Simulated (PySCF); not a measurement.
bromotrifluoromethane (CBrF$_{3}$), singlet, at a GFN2-xTB geometry. Base run: TPSS/6-31G** in PySCF.

The PySCF input:
```python
from pyscf import gto, scf, dft

mol = gto.M(
    atom='''
F    -1.25521109   -0.59016274   -1.10733380
C    -0.81788382    0.01960982   -0.02293889
F    -1.31527921   -0.58708967    1.03701563
F    -1.24067541    1.26863000   -0.03657222
Br    1.12022270   -0.02685878    0.03141848
''',
    basis='6-31g**',
    verbose=4,
)

mf = dft.RKS(mol)
mf.xc = 'tpss'
mf.kernel()
```

The base run was repeated with changes; each row names its change, and settings that it needs were set with it.

```json
[
 {"change": "base", "ΔE vs base (µEh)": "0.0", "grid points": "77328", "electrons on the grid": "68.00000", "outcome": "converged"},
 {"change": "grids.level = 7", "ΔE vs base (µEh)": "-1.7", "grid points": "440128", "electrons on the grid": "68.00000", "outcome": "converged"},
 {"change": "grids.level = 1", "ΔE vs base (µEh)": "-74.1", "grid points": "28416", "electrons on the grid": "68.00005", "outcome": "converged"},
 {"change": "grids.prune = off", "ΔE vs base (µEh)": "0.4", "grid points": "129664", "electrons on the grid": "68.00000", "outcome": "converged"},
 {"change": "grids.radi_method = delley", "ΔE vs base (µEh)": "23.8", "grid points": "81528", "electrons on the grid": "68.00000", "outcome": "converged"},
 {"change": "grids.prune = dft.gen_grid.treutler_prune", "ΔE vs base (µEh)": "-0.6", "grid points": "70408", "electrons on the grid": "68.00000", "outcome": "converged"},
 {"change": "grids.atom_grid = (30, 110)", "ΔE vs base (µEh)": "-4995", "grid points": "12280", "electrons on the grid": "68.00042", "outcome": "converged"},
 {"change": "grids.radi_method = gauss_chebyshev", "ΔE vs base (µEh)": "-3.4", "grid points": "76296", "electrons on the grid": "68.00000", "outcome": "converged"},
 {"change": "small_rho_cutoff = 0", "ΔE vs base (µEh)": "0.0", "grid points": "77328", "electrons on the grid": "68.00000", "outcome": "converged"},
 {"change": "grids.prune = dft.gen_grid.sg1_prune", "ΔE vs base (µEh)": "-", "grid points": "-", "electrons on the grid": "-", "outcome": "input refused"},
 {"change": "grids.level = 5", "ΔE vs base (µEh)": "-1.3", "grid points": "219352", "electrons on the grid": "68.00000", "outcome": "converged"}
]
```

- grids.prune = dft.gen_grid.sg1_prune: ended with `IndexError: index 35 is out of bounds for axis 0 with size 19`
